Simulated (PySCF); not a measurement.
Excited states of Po⁶⁺ (polonium, charge +6)

Ground state [Xe] 4f14 5d10, ¹S. Computed with PySCF 2.14 in def2-TZVPPD with one added diffuse shell each of s, p, d, f type with the def2 core potential (60 electrons) (8s7p5d3f, 75 functions), with scalar relativity through the core potential. Vertical excitation energies in eV without spin-orbit coupling; excited terms of each kind are numbered among those the solver found. Frozen: 5s2 5p6.

```
 term  leading excitation  EOM-EE-CCSD
 1 3D              5d → s       25.714
 1 1D              5d → s       26.774
1 3P°              5d → p       41.741
1 3F°              5d → p       42.389
1 1F°              5d → p       42.920
1 1D°              5d → p       43.595
1 3D°              5d → p       43.651
1 1P°              5d → p       43.664
 1 3S              5d → d       60.840
 1 3G              5d → d       61.875
 1 1G              5d → d       62.157
 1 1F              5d → d       62.654
```

The spin-orbit splitting of the hole, absent here, rivals or exceeds the spacing of these terms, so the LS terms are model states.

The solver can miss terms.

Run time: the PySCF run behind this took 1.8 min on one thread of Arm Neoverse V1. The host was shared with other jobs.
